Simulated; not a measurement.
The numbers below are computed, except where a source is named.
Yb III, 68 electrons, occupied as [Xe] 4f12 6s2 (not the ground configuration). Level of theory: Dirac Kohn-Sham, BLYP, spin-unpolarised, spherical densities, finite nucleus; open shells fill j = l - 1/2 first; Fermi nuclear charge, rms radius 5.3108 fm (a radial shooting solver on a logarithmic mesh with Libxc functionals).

X-ray form factor f0, the Fourier transform of the density (f0(0) = 68):

sin(theta)/lambda (1/angstrom)  f0 (electrons)
0.05                                    67.124
0.1                                     64.827
0.15                                    61.777
0.2                                     58.487
0.25                                    55.178
0.3                                     51.924
0.4                                     45.779
0.5                                     40.397
0.6                                     35.848
0.8                                     28.726
1                                       23.564
1.25                                    19.252
1.5                                     16.561
2                                       13.063

The run behind this took 0.2 s of wall time on one thread (processor not recorded).
